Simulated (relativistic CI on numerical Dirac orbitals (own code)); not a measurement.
Calculated levels, Ac¹²⁺

Calculated at this level of theory: Dirac-Coulomb-Breit CI, orbitals from a KLI potential per configuration, model QED (radiative potential, 1s self-energy scaled to tabulated hydrogen-like ionisation energies), unscaled Slater integrals (own radial code, finite nucleus).

Configurations in the expansion (outside the closed core [Kr] 4d10 4f14): 5s²5p⁶5d⁹, 5s²5p⁶5d⁸5f, 5s²5p⁶5d⁸6s, 5s²5p⁵5d¹⁰, 5s²5p⁶5d⁸6p, 5s²5p⁶5d⁸5g, 5s²5p⁶5d⁷6s6p, 5s5p⁶5d¹⁰, 5s²5p⁶5d⁷5f6s, 5s²5p⁵5d⁹5f, 5s²5p⁶5d⁸6d, 5s²5p⁶5d⁸7s, 5s²5p⁶5d⁸7p, 5s²5p⁵5d⁹5g, 5s²5p⁶5d⁸6f, 5s²5p⁵5d⁹6s, 5s5p⁶5d⁹5f, 5s²5p⁶5d⁷5g6p, 5s²5p⁶5d⁸8p, 5s²5p⁶5d⁸7f, 5s²5p⁶5d⁸8f, 5s²5p⁵5d⁹6d, 5s²5p⁵5d⁹7s, 5s5p⁶5d⁸6s6p, 5s²5p⁶5d⁷6s², 5s²5p⁶5d⁶5f6s², 5s²5p⁶5d⁶6s²6p, 5s²5p⁶5d⁶5g6s². Double excitations out of closed p, d and f shells are left out; levels of such configurations are missing from the list, as are those of other unlisted configurations, and high levels can miss mixing partners.

The lowest level is 5s²5p⁶5d⁹ ²D5/2, with 100 % of that term; Hund's rules for 5s²5p⁶5d⁹ give ²D with J = 5/2, in agreement.

```csv
No.,Configuration,Term,J,E (cm⁻¹),%,Lifetime (s),jj configuration (%)
1,5s²5p⁶5d⁹,²D,5/2,0,100,,5d5/2^5 (100)
2,5s²5p⁶5d⁹,²D,3/2,53491,100,4.05e-04,5d3/2^3 5d5/2^6 (100)
3,5d⁸(3F)6s,⁴F,9/2,470822,92,2.70e-05,5d5/2^4 6s (97)
4,5d⁸(3F)6s,²F,7/2,481793,53,1.16e-06,5d5/2^4 6s (95)
5,5d⁸(1D)6s,²D,5/2,488625,45,3.12e-06,5d5/2^4 6s (99)
6,5d⁸(1D)6s,²D,3/2,492852,53,1.39e-06,5d5/2^4 6s (96)
7,5d⁸(3P)6s,⁴P,1/2,518016,57,2.10e-06,5d5/2^4 6s (90)
8,5d⁸(3F)6s,⁴F,7/2,525254,62,1.30e-06,5d3/2^3 5d5/2^5 6s (97)
9,5d⁸(3F)6s,⁴F,5/2,525526,75,3.62e-06,5d3/2^3 5d5/2^5 6s (98)
10,5d⁸(3P)6s,⁴P,3/2,538877,64,6.40e-06,5d3/2^3 5d5/2^5 6s (96)
11,5d⁸(3P)6s,⁴P,5/2,540722,41,1.08e-06,5d3/2^3 5d5/2^5 6s (99)
12,5d⁸(3P)6s,²P,3/2,548446,55,7.64e-07,5d3/2^3 5d5/2^5 6s (92)
13,5d⁸(1G)6s,²G,9/2,551002,92,1.27e-06,5d3/2^3 5d5/2^5 6s (97)
14,5d⁸(1G)6s,²G,7/2,552760,88,1.36e-06,5d3/2^3 5d5/2^5 6s (98)
15,5d⁸(3P)6s,²P,1/2,554199,75,5.67e-07,5d3/2^3 5d5/2^5 6s (96)
16,5d⁸(1D)6s,²D,3/2,586639,43,1.39e-06,5d3/2^2 5d5/2^6 6s (92)
17,5d⁸(3F)6s,²F,5/2,589951,39,8.50e-07,5d3/2^2 5d5/2^6 6s (97)
18,5d⁸(3F)6p,⁴D°,7/2,630023,53,2.42e-10,5d5/2^4 6p1/2 (96)
19,5d⁸(1S)6s,²S,1/2,630511,64,7.92e-07,5d3/2^2 5d5/2^6 6s (94)
20,5d⁸(3F)6p,²G°,9/2,634328,40,2.55e-10,5d5/2^4 6p1/2 (96)
21,5d⁸(1D)6p,²D°,3/2,644180,31,2.31e-10,5d5/2^4 6p1/2 (96)
22,5d⁸(1D)6p,²F°,5/2,646400,38,2.45e-10,5d5/2^4 6p1/2 (97)
23,5d⁸(1S)6p,²P°,1/2,671696,51,2.53e-10,5d5/2^4 6p1/2 (89)
24,5d⁸(3F)6p,⁴G°,7/2,682272,57,1.73e-10,5d3/2^3 5d5/2^5 6p1/2 (97)
25,5d⁸(3F)6p,⁴F°,5/2,682700,36,7.32e-11,5d3/2^3 5d5/2^5 6p1/2 (96)
26,5d⁸(3P)6p,⁴D°,3/2,693029,33,1.31e-10,5d3/2^3 5d5/2^5 6p1/2 (93)
27,5d⁸(3P)6p,⁴P°,1/2,696931,57,2.70e-10,5d3/2^3 5d5/2^5 6p1/2 (94)
28,5d⁸(3P)6p,²D°,5/2,698390,22,3.77e-11,5d3/2^3 5d5/2^5 6p1/2 (92)
29,5d⁸(1G)6p,²H°,9/2,705938,72,2.65e-10,5d3/2^3 5d5/2^5 6p1/2 (94)
30,5d⁸(3P)6p,⁴D°,3/2,706245,35,3.86e-11,5d3/2^3 5d5/2^5 6p1/2 (84)
31,5d⁸(1G)6p,²F°,7/2,709734,54,2.73e-11,5d3/2^3 5d5/2^5 6p1/2 (89)
32,5s²5p⁵5d¹⁰,²P°,3/2,717634,44,5.79e-11,5p3/2^3 (44)
33,5d⁸(3F)5f,⁴F°,5/2,721124,31,1.02e-08,5d5/2^4 5f5/2 (96)
34,5d⁸(3F)5f,⁴F°,7/2,723114,53,9.64e-10,5d5/2^4 5f5/2 (72)
35,5d⁸(3F)6p,⁴G°,11/2,725617,84,6.37e-11,5d5/2^4 6p3/2 (91)
36,5d⁸(3F)5f,⁴F°,9/2,727827,52,2.67e-10,5d5/2^4 5f7/2 (48)
37,5d⁸(3F)5f,⁴D°,3/2,730234,31,2.05e-09,5d5/2^4 5f5/2 (50)
38,5d⁸(1D)5f,²F°,5/2,732107,28,5.41e-11,5d5/2^4 5f5/2 (49)
39,5d⁸(3F)6p,²F°,7/2,733796,55,1.66e-11,5d5/2^4 6p3/2 (87)
40,5d⁸(3F)5f,⁴I°,15/2,733962,89,3.43e+00,5d5/2^4 5f7/2 (98)
41,5d⁸(1G)5f,²P°,1/2,734167,42,5.92e-10,5d5/2^4 5f7/2 (89)
42,5d⁸(3F)5f,⁴I°,13/2,734775,42,1.76e-03,5d5/2^4 5f5/2 (88)
43,5d⁸(3F)6p,⁴F°,9/2,735243,46,8.01e-11,5d5/2^4 6p3/2 (68)
44,5d⁸(3F)6p,²D°,5/2,737574,51,2.09e-11,5d5/2^4 6p3/2 (80)
45,5d⁸(3F)5f,⁴H°,11/2,739123,43,1.27e-09,5d5/2^4 5f5/2 (71)
46,5d⁸(3F)5f,⁴D°,7/2,739775,40,2.80e-10,5d5/2^4 5f7/2 (56)
47,5d⁸(3F)5f,⁴H°,13/2,740683,58,1.26e-02,5d5/2^4 5f7/2 (89)
48,5d⁸(1D)6p,²F°,5/2,742412,39,4.84e-11,5d3/2^2 5d5/2^6 6p1/2 (73)
49,5d⁸(1D)6p,²D°,5/2,743613,60,1.51e-11,5d5/2^4 6p3/2 (71)
50,5d⁸(3F)5f,²G°,9/2,744059,44,1.36e-09,5d5/2^4 5f5/2 (55)
51,5d⁸(1D)5f,²D°,3/2,746274,24,6.98e-11,5d5/2^4 5f5/2 (41)
52,5d⁸(1D)6p,²F°,7/2,749481,46,4.96e-11,5d5/2^4 6p3/2 (87)
53,5d⁸(1D)6p,²D°,3/2,749627,31,1.28e-11,5d5/2^4 6p3/2 (61)
54,5d⁸(3F)5f,²H°,11/2,752113,40,3.55e-09,5d5/2^4 5f7/2 (70)
55,5d⁸(1D)6p,²P°,1/2,753025,51,6.29e-11,5d5/2^4 6p3/2 (83)
56,5d⁸(1D)6p,²P°,3/2,754005,48,1.27e-11,5d3/2^2 5d5/2^6 6p1/2 (47)
57,5d⁸(1D)5f,²G°,7/2,754943,46,7.62e-10,5d5/2^4 5f5/2 (60)
58,5d⁸(1D)5f,²G°,9/2,755707,24,5.10e-09,5d5/2^4 5f5/2 (67)
59,5d⁸(3F)5f,⁴P°,5/2,761722,30,1.97e-10,5d5/2^4 5f7/2 (66)
60,5d⁸(1D)5f,²P°,1/2,762637,49,1.73e-10,5d5/2^4 5f5/2 (88)
61,5d⁸(1D)5f,²G°,9/2,762876,33,3.14e-08,5d5/2^4 5f7/2 (68)
62,5d⁸(1G)5f,²P°,3/2,765825,33,4.58e-11,5d3/2^3 5d5/2^5 5f5/2 (36)
63,5d⁸(1D)5f,²H°,11/2,768061,45,1.17e-08,5d5/2^4 5f7/2 (90)
64,5d⁸(3F)5f,⁴F°,3/2,768663,36,1.31e-10,5d3/2^3 5d5/2^5 5f5/2 (41)
65,5d⁸(3F)5f,⁴G°,7/2,770637,53,3.12e-11,5d3/2^3 5d5/2^5 5f5/2 (49)
66,5d⁸(3P)5f,⁴F°,3/2,770820,40,2.23e-10,5d3/2^3 5d5/2^5 5f5/2 (41)
67,5d⁸(3F)5f,⁴F°,5/2,775037,36,4.15e-11,5d3/2^3 5d5/2^5 5f5/2 (52)
68,5d⁸(3F)5f,⁴D°,1/2,776507,52,1.86e-09,5d3/2^3 5d5/2^5 5f5/2 (85)
69,5d⁸(3F)6p,⁴G°,9/2,777678,55,7.36e-11,5d3/2^3 5d5/2^5 6p3/2 (82)
70,5d⁸(3F)6p,⁴D°,5/2,779440,21,3.87e-11,5d3/2^3 5d5/2^5 6p3/2 (55)
```

Energies count from the lowest computed level; ° marks odd parity; lifetimes are radiative, by E1, M1, E2, M2, E3 decay to levels of this space only. Percentages are summed over parent terms; the parents shown are those of the largest component, closed shells are left out there. Filled j subshells are mostly left out of the jj labels.

The mean weight of the leading LS term, summed over parents, in these 70 levels is 50 %, and that of the leading jj configuration (from the same eigenvectors) 80 %, so jj coupling describes them better and the LS labels are nominal.

At this charge transitions that keep the count of f electrons are usually good to a few per cent. Terms inside the open d or f shell come out 10 to 20 % too wide with unscaled integrals. Levels and lines within the n = 5 or 6 shells can be off by up to 10 % or somewhat more, and those that change n by about 2 %, since core polarisation is missing. Levels that differ in their count of f electrons can be misplaced by several ten thousand cm⁻¹, since the correlation energy of f electrons is missing or only estimated; rates across such gaps can be off by orders of magnitude.

LS names give the leading component of a level, which can be under half, so a name can repeat, a term be missing and a line seem to break the LS rules.

The run behind this took 9.1 s on one thread of Intel Xeon Platinum 8259CL (Skylake/Cascade Lake). The host was shared, so the time is rough.
